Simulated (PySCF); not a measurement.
Radial density of Rn(55+) (radon, charge +55)

PW91, [Ar] 3d10 4s2 4p1, 2P determinant. All numbers are calculated (PySCF 2.14, no relativity, point nucleus, in an even-tempered Gaussian basis (17 s from 7.4 bohr⁻², ratio 2.5; 11 p from 9.7 bohr⁻², ratio 2.5; 8 d from 17 bohr⁻², ratio 2.5; 4 f from 46 bohr⁻², ratio 2.7; 4 g from 69 bohr⁻², ratio 2.7)).

```json
{"r (bohr)": "0.000309", "4πr²ρ (e/bohr)": "0.5216", "4πr²(ρα − ρβ)": "0.0000"}
{"r (bohr)": "0.000519", "4πr²ρ (e/bohr)": "1.423", "4πr²(ρα − ρβ)": "0.0000"}
{"r (bohr)": "0.000873", "4πr²ρ (e/bohr)": "3.789", "4πr²(ρα − ρβ)": "0.0000"}
{"r (bohr)": "0.00147", "4πr²ρ (e/bohr)": "9.675", "4πr²(ρα − ρβ)": "0.0000"}
{"r (bohr)": "0.00247", "4πr²ρ (e/bohr)": "23.04", "4πr²(ρα − ρβ)": "0.0003"}
{"r (bohr)": "0.00416", "4πr²ρ (e/bohr)": "48.83", "4πr²(ρα − ρβ)": "0.0029"}
{"r (bohr)": "0.00699", "4πr²ρ (e/bohr)": "85.30", "4πr²(ρα − ρβ)": "0.0201"}
{"r (bohr)": "0.0118", "4πr²ρ (e/bohr)": "110.3", "4πr²(ρα − ρβ)": "0.1080"}
{"r (bohr)": "0.0198", "4πr²ρ (e/bohr)": "102.9", "4πr²(ρα − ρβ)": "0.4123"}
{"r (bohr)": "0.0333", "4πr²ρ (e/bohr)": "118.3", "4πr²(ρα − ρβ)": "0.8430"}
{"r (bohr)": "0.0560", "4πr²ρ (e/bohr)": "153.3", "4πr²(ρα − ρβ)": "0.2946"}
{"r (bohr)": "0.0941", "4πr²ρ (e/bohr)": "119.6", "4πr²(ρα − ρβ)": "0.6452"}
{"r (bohr)": "0.158", "4πr²ρ (e/bohr)": "126.7", "4πr²(ρα − ρβ)": "1.0084"}
{"r (bohr)": "0.266", "4πr²ρ (e/bohr)": "31.18", "4πr²(ρα − ρβ)": "2.2505"}
{"r (bohr)": "0.448", "4πr²ρ (e/bohr)": "7.461", "4πr²(ρα − ρβ)": "2.3987"}
{"r (bohr)": "0.753", "4πr²ρ (e/bohr)": "0.08218", "4πr²(ρα − ρβ)": "0.0157"}
```

A non-relativistic calculation at this Z misses sizeable relativistic shifts. Spin-orbit coupling, absent here, splits the open shell strongly.
